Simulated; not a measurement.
## A geometry optimisation of CH5ISnZn with r2SCAN-D4/def2-SVP

The starting geometry of this gas-phase singlet was optimised with GFN2-xTB.

```xyz
9

C    -0.4282   -1.9988    1.5948
I    -2.9959   -0.0062   -1.0514
Sn   -2.2958    2.4816   -0.0905
Zn   -0.6375   -0.1888    0.8190
H    -0.2714   -2.7389    0.8167
H     0.3999   -2.0741    2.2916
H    -1.3330   -2.2776    2.1257
H    -0.3011    1.4153    0.4615
H    -2.7944    2.0056    1.6594
```

Task: Where would you expect an optimisation with r2SCAN-D4/def2-SVP to take it?

Result: A new bond forms, giving a structure with I2 bridging Sn3 and Zn4, H8 bridging Sn3 and Zn4, H9 bridging Zn4 and Sn3, given below by its coordinates. Distances that change by over a tenth: Sn3–Zn4 (3.27 → 2.75 Å), Sn3–H8 (2.33 → 1.88 Å), Zn4–H8 (1.68 → 1.87 Å). Contacts that close: Zn4–H9 (3.19 → 1.87 Å).

The energy falls by 0.60 eV over 22 steps:

```csv
step,E − E(last) (eV)
1,0.596
3,0.212
6,0.137
8,0.073
10,0.018
13,0.001
15,0.000
17,0.000
20,0.000
22,0.000
```

Final geometry (Å):

```yaml
atoms:
  - { symbol: C, position_ang: [-0.5469, -1.8200, 1.6397] }
  - { symbol: I, position_ang: [-3.1281, 0.0867, -1.1933] }
  - { symbol: Sn, position_ang: [-1.9508, 2.3857, 0.1582] }
  - { symbol: Zn, position_ang: [-1.2295, -0.1551, 0.9122] }
  - { symbol: H, position_ang: [-0.0466, -2.4083, 0.8540] }
  - { symbol: H, position_ang: [0.1789, -1.6389, 2.4483] }
  - { symbol: H, position_ang: [-1.3696, -2.4297, 2.0464] }
  - { symbol: H, position_ang: [-0.4054, 1.3135, 0.0913] }
  - { symbol: H, position_ang: [-2.1594, 1.2843, 1.6700] }
```

Frequencies at the end are all real (lowest 58 cm⁻¹). Atoms past krypton carry core potentials, without spin–orbit terms. Run with an electronic-structure code, 100 s on 2 threads of Arm Neoverse V1 (shared host).
